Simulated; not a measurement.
Consider the redistribution: `O[SiH2][SnH2][SiH3]` + `C[SiH]1[SiH2]S1` → `[SiH3][SiH]1[SiH2]S1` + `[CH3][SnH2][SiH2]O`.

Isolated molecules relaxed with PBE0-D4/def2-TZVP; ΔE leaves out vibrations. CCSD(T)/CBS adds triple-zeta CCSD(T) − MP2 to the extrapolated MP2 energy (def2 sets, frozen cores). Functionals use def2-TZVPP. B3LYP here is the variant with VWN-RPA as its local correlation; programs differ in this. Elements past krypton have def2 core potentials. For Sn outer-core shells are correlated without core-valence functions, which leaves a few kJ/mol of doubt a bond. One conformer a species, not always the lowest.

| level | ΔE (kJ/mol) |
| --- | --- |
| B3LYP-D4 | 42.6 |
| SCS-MP2/def2-TZVPP | 40.2 |

(1) What does CCSD(T)/CBS give? (Best estimate.)

Largest T1 diagnostic among the species: 0.014.

## Answers

(1) The program gave: +40.3 kJ/mol. The listed levels differ from it by 2.3, -0.1 kJ/mol.

In def2-TZVPP, CCSD(T) changes the Hartree–Fock value by −7.9 kJ/mol (the triples alone add −1.7 kJ/mol) and MP2 changes it by −5.0 kJ/mol.

CCSD(T)/CBS has its own doubt, a few kJ/mol and more with outer-core shells, so smaller differences from it don't rank the levels.

Wall-clock times of runs on species here (10 to 12 atoms): PBE0-D4/def2-TZVPP single point (4 runs), 3.5 to 7.5 s each; CCSD(T)/def2-TZVPP single point (4 runs), 3.1 to 9.3 min each. They ran on 2 to 4 threads of Arm Neoverse V1 or Intel Xeon Platinum 8488C. The hosts were shared with other jobs. The program was a development build.
